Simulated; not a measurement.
Reactions of CH₇BSi, SMILES `B[SiH2]C`.

Gas-phase electronic energies from the program, PBE0-D4/def2-TZVP geometries. CCSD(T)/CBS adds triple-zeta CCSD(T) − MP2 to the extrapolated MP2 energy (def2 sets, frozen cores). This one scheme is used for every species. Functionals use def2-TZVPP. For Ga outer-core shells are correlated without core-valence functions, which leaves a few kJ/mol of doubt a bond. Scalar relativity is left out up to krypton. One conformer a species, not always the lowest.

```json
{"reaction": "`B[SiH2]C` + `S[SiH2][GaH2]` → `C[SiH2]S[SiH2][GaH2]` + BH₃", "CCSD(T)/CBS(def2) (kJ/mol)": "-95"}
{"reaction": "`B[SiH2]C` + `C[O][AlH][NH2]` → `B[NH][AlH][O]C` + `C[SiH3]`", "CCSD(T)/CBS(def2) (kJ/mol)": "-151"}
{"reaction": "`B[SiH2]C` + `CCS` → `CCS[SiH2]C` + BH₃", "CCSD(T)/CBS(def2) (kJ/mol)": "-80"}
{"reaction": "`B[SiH2]C` + `N[SiH3]` → `B[SiH2]N[SiH3]` + CH₄", "CCSD(T)/CBS(def2) (kJ/mol)": "-64"}
{"reaction": "`B[SiH2]C` + `[SH][GaH2]` → `C[SiH2][S][GaH2]` + BH₃", "CCSD(T)/CBS(def2) (kJ/mol)": "?"}
```

**Question.** Fill in the missing values. (An estimate is asked.)

**Answer.** The calculation gave: `B[SiH2]C` + `[SH][GaH2]` → `C[SiH2][S][GaH2]` + BH₃: -87.9 kJ/mol.

Largest T1 diagnostic: 0.013, for `[SH][GaH2]`.

Wall-clock times of runs on species here: PBE0-D4/def2-TZVP vibrational analysis (11 runs), 1.7 s to 2.5 min each. They ran on 2 to 4 threads of various AMD EPYC, Arm Neoverse and Intel Xeon processors (where recorded), plus one NVIDIA H100 GPU for 2 of the runs. Some shared hosts and GPUs; development build.
